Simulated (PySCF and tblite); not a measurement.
The numbers below are computed, except where a source is named.
C₆H₆O₃, numbered as in [CH3:1][O:2][C:3](=[O:4])[c:5]1[cH:6][cH:7][cH:8][o:9]1.

Search: ETKDG and KDG, MMFF94s, GFN2-xTB, 90 starts; geometries at GFN2-xTB. Weights use CAM-B3LYP-D3(BJ)/pcSseg-1 (IEF-PCM, chloroform) energies plus GFN2-xTB zero-point and thermal terms (modes under about 100 cm⁻¹ blended into free rotors). Symmetry numbers and mirror images are counted. Conformers within 3 kcal/mol (GFN2-xTB free energy) were kept, 10 at most. GIAO shieldings: CAM-B3LYP/pcSseg-1 (IEF-PCM, chloroform). Shifts are against TMS (¹H), TMS (¹³C) at the same level. (PySCF 2.14, tblite 0.8.)

Q: Predict the averaged NMR shifts at 298.15 K.

A: ¹H: 7.85 (H8, 1H), 7.78 (H6, 1H), 6.97 (H7, 1H), 4.19 (H1, 3H) ppm. ¹³C: 171.8 (C3), 158.2 (C8), 155.3 (C5), 133.3 (C6), 122.4 (C7), 55.2 (C1) ppm.

Q: How do the conformers differ?

A: Torsions listed: C1–O2–C3–O4, O2–C3–C5–O9.
```tsv
conformer	shape	weight %
1	0°, 0°	54.6
2	0°, 180°	45.4
```

```
signal      1      2  average
    H1   4.20   4.19     4.19
    H6   7.86   7.69     7.78
    H7   7.00   6.95     6.97
    H8   7.80   7.91     7.85
    C1   55.1   55.4     55.2
    C3  171.9  171.7    171.8
    C5  155.7  154.8    155.3
    C6  133.4  133.2    133.3
    C7  122.6  122.2    122.4
    C8  157.9  158.6    158.2
```

The minima are those of GFN2-xTB; planar forms about aryl–S or allylic bonds may be saddles in DFT. Shifts are unscaled: against experiment ¹³C can be off by 15 ppm or more and ¹H by 0.8 ppm.


Conformer gaps in pcSseg-1 on xTB geometries can be 2 kcal/mol off for S=O, P=O and other polar bonds.

Run time: the calculation behind this (15 atoms in its input) took 3.6 min on one thread of Arm Neoverse N1. The host was shared, so the time is rough.
